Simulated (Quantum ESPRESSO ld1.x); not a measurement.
Values are calculated unless marked as measured or tabulated.
Pa2+, configuration [Rn] 5f2 6d1.

Level of theory: scalar-relativistic Kohn-Sham, LDA (Slater exchange, VWN5 correlation), spin-polarised, spherical densities, point nucleus; open shells are filled with parallel spins first (ld1.x of Quantum ESPRESSO 7.5).

Energy parts (Ry):
total: -54383.265
kinetic: 63732.821
electron-nucleus: -137424.457
Hartree: 20206.141
exchange-correlation: -897.770

Orbitals (lengths in bohr, moments of r in powers of bohr):
orbital,occ.,eigenvalue (Ry),<r>
1s down,1,-8304.12,0.01387
1s up,1,-8304.12,0.01387
2s up,1,-1547.01,0.05825
2s down,1,-1547.01,0.05825
2p up,3,-1289.87,0.05414
2p down,3,-1289.87,0.05414
3s up,1,-389.756,0.1503
3s down,1,-389.744,0.1503
3p up,3,-318.219,0.1543
3p down,3,-318.207,0.1543
3d up,5,-255.214,0.1403
3d down,5,-255.205,0.1403
4s up,1,-99.2081,0.3260
4s down,1,-99.1987,0.3260
4p up,3,-75.8378,0.3509
4p down,3,-75.8291,0.3509
4d up,5,-52.0153,0.3645
4d down,5,-52.0058,0.3644
4f up,7,-26.6162,0.3623
4f down,7,-26.6032,0.3623
5s up,1,-22.6296,0.6817
5s down,1,-22.5868,0.6811
5p up,3,-15.4428,0.7683
5p down,3,-15.3876,0.7675
5d up,5,-7.82567,0.9077
5d down,5,-7.75594,0.9062
6s up,1,-4.36507,1.505
6s down,1,-4.27425,1.505
6p up,3,-2.63934,1.847
6p down,3,-2.55107,1.850
5f up,2,-1.16280,1.536
7s up,0,-1.11725,3.517
5f down,0,-1.07604,1.541
6d up,1,-1.07574,2.773
7s down,0,-1.05654,3.585
6d down,0,-1.00083,2.820
7p up,0,-0.75298,4.429
7p down,0,-0.71266,4.569

The highest occupied level is 6d up at -14.636 eV. The configuration is held as typed, so some empty levels lie below it. For comparison, the ionisation energy in NIST's Atomic Spectra Database is 18.6 eV (semi-empirical). In exact Kohn-Sham theory the highest level is minus the ionisation energy, but local and semilocal functionals leave it too shallow, through self-interaction and a potential that decays too fast; potentials with the right tail come closer.

Beside tabulated values, note that scalar-relativistic runs lack spin-orbit coupling.

Timing: the run behind this took 1 s on one thread (processor not recorded).
